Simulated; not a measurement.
Reactions of C₄N₄Si, SMILES `N#C[Si](C#N)(C#N)C#N`.

Computed with an electronic-structure code on PBE0-D4/def2-TZVP structures; ΔE is electronic, products minus reactants. CBS: MP2 limit from def2 TZ/QZ plus the TZ coupled-cluster correction, frozen cores. This one scheme is used for every species, atoms too. Functionals use def2-TZVPP. Open shells (•) are unrestricted, without spin–orbit coupling. Spin–orbit coupling would lower the free atoms: a little for C, Si. Elements past krypton have def2 core potentials. Bonds to Sn are less sure, by a few kJ/mol each and by 10 to 20 or more in all where they break to atoms, as the def2 sets lack core-valence functions. Each species was taken in one conformer, which may not be the lowest.

```csv
reaction,r2SCAN-D4 (eV),HF/CBS(def2) (eV),CCSD(T)/CBS(def2) (eV)
`N#C[Si](C#N)(C#N)C#N` + HCl → `N#C[Si](Cl)(C#N)C#N` + `C#N`,-0.84,-0.87,-0.81
`N#C[Si](C#N)(C#N)C#N` + `N#[C][SnH]([F])[F]` → `N#[C][Sn]([F])([F])[C]#N` + `N#C[SiH](C#N)C#N`,0.24,0.09,0.14
`N#C[Si](C#N)(C#N)C#N` + `CCC` → `CCCC#N` + `N#C[SiH](C#N)C#N`,0.07,-0.05,0.10
`N#C[Si](C#N)(C#N)C#N` + `C1CCCC1` → `N#C[SiH](C#N)C#N` + `N#CC1CCCC1`,0.01,-0.07,0.03
`N#C[Si](C#N)(C#N)C#N` + H₂ → `N#C[SiH](C#N)C#N` + `C#N`,-0.10,-0.42,-0.15
`N#C[Si](C#N)(C#N)C#N` + `CO[SiH3]` → `CO[SiH2]C#N` + `N#C[SiH](C#N)C#N`,-0.44,-0.56,-0.45
`N#C[Si](C#N)(C#N)C#N` → 4 C• + 4 N• + Si•,48.90,30.45,49.09
`N#C[Si](C#N)(C#N)C#N` + CH₃OH → `CO[Si](C#N)(C#N)C#N` + `C#N`,-1.11,-1.29,-1.11
```

Largest T1 diagnostic: 0.015, for `N#[C][Sn]([F])([F])[C]#N`.

Wall times of runs on species here (2 to 16 atoms): PBE0-D4/def2-TZVPP single point (16 runs), 0.05 to 15 s each on 2 to 4 threads, plus one NVIDIA H100 GPU for 3 of the runs; PBE0-D4/def2-TZVP vibrational analysis (16 runs), 0.15 s to 4.1 min each on 2 to 4 threads, plus one NVIDIA H100 GPU for 3 of the runs. They ran on various AMD EPYC and Arm Neoverse processors (where recorded). Some hosts and some GPUs were shared, and the program was a development build.
